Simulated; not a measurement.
The gradient vanishes at this geometry of BaF2 (charge +1), reached from a start meant as [BaF2]+, here in pieces BaF + F.

```xyz
3

Ba     0.2646    -1.5753     1.3843
F     -0.2657     1.5817    -1.3900
F      0.0011    -0.0064     0.0056
```
Charge +1, spin multiplicity 2.

Q: A frequency calculation with PBE/def2-TZVP with def2 ECPs, unrestricted follows. What does it show?

A: Saddle of order 2, 50i, 50i cm⁻¹. Modes (cm⁻¹): 50i, 50i, 167, 525. The lowest imaginary mode moves mainly F3, F2. Stepping along it and relaxing lowers the energy by 1.03 eV: it rearranges (formed Ba1–F2), and the point group is then C2v (minimum). At the final point <S²> = 0.75. Spin–orbit coupling is left out, which matters for heavy atoms. At the first point: Which piece holds the charge and spin is not read from the run.
